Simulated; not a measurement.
```yaml
crystal:
  periodic: [false, false, false]
  atoms:
    - {symbol: O, position_ang: [-0.971342, -0.046963, 1.301263]}
    - {symbol: Sn, position_ang: [-0.012600, 0.040747, -0.385517]}
    - {symbol: O, position_ang: [1.542298, -1.082654, -0.136581]}
    - {symbol: Br, position_ang: [-1.304476, -0.850879, -2.253781]}
    - {symbol: Br, position_ang: [0.591467, 2.372312, -0.852453]}
    - {symbol: H, position_ang: [-1.500362, 0.735010, 1.483555]}
    - {symbol: H, position_ang: [1.716215, -1.235573, 0.798015]}
basis:
  gaussian: {orbitals: def2-TZVPP}
total_charge: 4
hamiltonian: {xc: {name: wB97}}
output: {forces: true}
```

```sh
$ dft run in.yaml --threads 4 --pin off --events-out ev --progress --plain --max-ram 11315MiB
```

It prints (some lines left out):

```
Functional definition: wB97
1560 factors; their error is unknown
423 factors; integrals over basis functions are off by at most 4.2e-5 eV
mean field evaluation 1: about -149926.9064 eV, gradient 1.7e2 eV
mean field evaluation 2: about -149520.0904 eV, gradient 3.5e2 eV
mean field evaluation 4: about -149938.5319 eV, gradient 1.2e2 eV
mean field evaluation 8: about -149984.5020 eV, gradient 1.5e1 eV
mean field evaluation 16: about -149985.2054 eV, gradient 7.8e-1 eV
mean field evaluation 32: about -149986.1134 eV, gradient 2.6e-5 eV
mean field -149986.11337336 eV, -5511.8880022319 hartree, gradient 7.9e-6 eV, S^2 0.000000; 6 other end points of the search recorded, 0 dependent functions left out
reference -149986.11336324 eV, -5511.8880018601 hartree; 53, 53 occupied and 183, 183 virtual orbitals, 1560 factors
Total energy: -149986.11336324 eV, -5511.8880018601 hartree
Atom 0 at    -0.971342    -0.046963     1.301263 Å, force     0.808433     0.090254    -0.674413 eV/Å
Atom 1 at    -0.012600     0.040747    -0.385517 Å, force     0.756340    -1.386966     1.871686 eV/Å
Atom 2 at     1.542298    -1.082654    -0.136581 Å, force    -0.257854     0.276936    -1.976695 eV/Å
Atom 3 at    -1.304476    -0.850879    -2.253781 Å, force    -1.313111    -1.719291    -2.218853 eV/Å
Atom 4 at     0.591467     2.372312    -0.852453 Å, force     0.726188     2.785676    -0.066568 eV/Å
Atom 5 at    -1.500362     0.735010     1.483555 Å, force    -1.433549     0.929746     1.280593 eV/Å
Atom 6 at     1.716215    -1.235573     0.798015 Å, force     0.713553    -0.976355     1.784249 eV/Å
Dipole moment:    -0.184858     0.343912     0.118021 e Å
```

(1) What is wrong with this run?

Answers

(1) The charge is far from anything that the molecule holds. The calculation finished and met its thresholds. The result belongs to that input, not to the molecule as meant.
